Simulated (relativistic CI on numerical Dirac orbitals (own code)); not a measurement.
Electric-dipole lines of At XIX

Computed by Dirac-Coulomb-Breit CI, KLI orbitals optimised for each configuration, a model potential for QED, unscaled Slater integrals (own radial code, finite nucleus).

Configurations in the expansion (outside the closed core [Kr] 4d10): 4f14 5s2 5p5, 4f14 5s 5p6, 4f14 5s2 5p4 5d, 4f14 5s 5p5 5d, 4f13 5s2 5p6, 4f14 5s2 5p4 5f, 4f14 5s 5p5 5f, 4f14 5s2 5p4 5g, 4f14 5s2 5p4 6s, 4f14 5p6 5d, 4f14 5s 5p4 5d2, 4f13 5s2 5p5 5d, 4f14 5p5 5d2, 4f14 5p4 5d3, 4f13 5p6 5d2, 4f14 5p4 5d2 5f. Double excitations out of closed p, d and f shells are left out; levels of such configurations are missing from the list, as are those of other unlisted configurations, and high levels can miss mixing partners. These lack a partner that the ground configuration has and come out too high: 4f14 5s2 5p4 5g, 4f14 5s2 5p4 6s, 4f13 5s2 5p5 5d.

```
λ vac (Å)                        Lower                           Upper   A (s⁻¹)  log gf  S velocity/length
   99.697     4f14 5s2 5p5 2P°_3/2 [1]     4f14 5s2 5p4 5d 2D_5/2 [28]  9.83e+11    0.94               0.76
   99.927     4f14 5s2 5p5 2P°_3/2 [1]     4f14 5s2 5p4 5d 2P_3/2 [26]  8.69e+11    0.72               0.69
   100.48     4f14 5s2 5p5 2P°_3/2 [1]     4f14 5s2 5p4 5d 2S_1/2 [24]  1.08e+12    0.51               0.78
   100.64     4f14 5s2 5p5 2P°_1/2 [2]     4f14 5s2 5p4 5d 2D_3/2 [33]  8.39e+11    0.71               0.75
   112.56   4f14 5s2 5p4 5d 4D_3/2 [3]    4f14 5s2 5p4 5f 4D°_3/2 [57]  3.51e+11    0.43               0.83
   113.37   4f14 5s2 5p4 5d 4D_3/2 [3]    4f14 5s2 5p4 5f 2F°_5/2 [56]  2.82e+11    0.51               0.88
   114.28   4f14 5s2 5p4 5d 4D_5/2 [5]    4f14 5s2 5p4 5f 2F°_5/2 [56]  2.75e+11    0.51               0.88
   114.51   4f14 5s2 5p4 5d 4D_5/2 [5]     4f14 5s 5p5 5d 2F°_7/2 [55]  2.40e+11    0.58               0.91
   118.42  4f14 5s2 5p4 5d 2G_7/2 [18]   4f14 5s2 5p4 5f 2H°_9/2 [143]  3.75e+11    0.90               0.99
   118.80   4f14 5s2 5p4 5d 4F_7/2 [6]    4f14 5s2 5p4 5f 2G°_9/2 [50]  3.36e+11    0.85               0.98
   121.83   4f14 5s2 5p4 5d 2F_7/2 [8]    4f14 5s2 5p4 5f 2G°_9/2 [54]  3.58e+11    0.90               0.93
   123.04  4f14 5s2 5p4 5d 4D_7/2 [19]   4f14 5s2 5p4 5f 4G°_9/2 [137]  4.16e+11    0.98               0.91
   123.06  4f14 5s2 5p4 5d 2D_5/2 [11]    4f14 5s2 5p4 5f 2F°_7/2 [62]  3.84e+11    0.84               0.93
   124.00     4f14 5s2 5p5 2P°_1/2 [2]     4f14 5s2 5p4 5d 2P_1/2 [31]  7.67e+11    0.55               0.65
   124.35  4f14 5s2 5p4 5d 2G_9/2 [22]  4f14 5s2 5p4 5f 2H°_11/2 [148]  3.72e+11    1.01               0.99
   124.41  4f14 5s2 5p4 5d 4F_9/2 [10]   4f14 5s2 5p4 5f 4G°_11/2 [51]  3.78e+11    1.02               0.98
   125.28  4f14 5s2 5p4 5d 2F_7/2 [25]   4f14 5s2 5p4 5f 2G°_9/2 [156]  3.31e+11    0.89               0.94
   129.61     4f14 5s2 5p5 2P°_1/2 [2]     4f14 5s2 5p4 5d 2D_3/2 [30]  3.42e+11    0.54               0.70
   132.60     4f14 5s2 5p5 2P°_3/2 [1]     4f14 5s2 5p4 5d 2D_5/2 [14]  2.67e+11    0.63               0.71
   134.73     4f14 5s2 5p5 2P°_3/2 [1]     4f14 5s2 5p4 5d 2D_3/2 [12]  2.00e+11    0.34               0.61
```

Terms are leading LS components. Brackets give the number of a level in order of energy, since labels repeat. The list gives strong lines, with weight on those to low levels, among the lowest 200 of 2001 levels, so that lines to higher ones, which can be the strongest, are missing. Levels whose partners in the same complex of configurations lie outside the list can be far off, and so can their lines. Rates are taken at the computed energies, electric ones in the length gauge. A velocity-to-length ratio far from 1 marks an uncertain rate.

At this charge energies of transitions that change n are usually good to better than 1 %, and those within a shell (Δn = 0) to a few per cent.

LS names give the leading component of a level, which can be under half, so a name can repeat, a term be missing and a line seem to break the LS rules.

Run time: the calculation behind this took 2.3 s of wall time on one thread of Arm Neoverse V1. The host was shared with other jobs, which can slow a run.
